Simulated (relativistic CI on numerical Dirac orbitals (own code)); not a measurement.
Method of calculation: Dirac-Coulomb-Breit CI, separate exchange-only KLI orbitals for each configuration, QED by a radiative potential, unscaled Slater integrals (own radial code, finite nucleus).

The strongest absorption lines from the ground level of an ion, among the configurations computed and to levels below about 1790 eV (vacuum wavelength in Å, gf): 9.9528 (0.79), 15.875 (0.0053), 15.936 (0.0055), 20.424 (0.86), 20.739 (1.2), 20.957 (0.33), 22.369 (0.0091), 33.636 (0.015).

Task: Which ion is it?
A. Ac⁶⁶⁺
B. Md⁸⁰⁺
C. Ac⁶⁸⁺
D. Ir⁵⁶⁺

Result: C. Ac⁶⁸⁺ has 21 electrons and the ground level 3s²3p⁶3d³ ²D3/2; the strongest line goes to 3s²3p⁵3d⁴ ²F°5/2. The pattern of lines fixes the number of electrons, and along that sequence the line energies rise steadily with the charge (about as its square where n changes within one kind of shell, about linearly where n is kept but much faster in heavy ions where fine structure, which grows about as Z⁴, sets the gap, and irregularly where shells cross), which fixes Z. Configurations outside the model, such as inner-shell arrays, can give stronger lines. At this charge energies of transitions that change n are usually good to better than 1 %, and those within a shell (Δn = 0) to a few per cent.

LS names give the leading component of a level, which can be under half, so a name can repeat, a term be missing and a line seem to break the LS rules.

The run behind this took 2.1 s on one thread of Arm Neoverse N1. The host was shared with other jobs, which can slow a run.
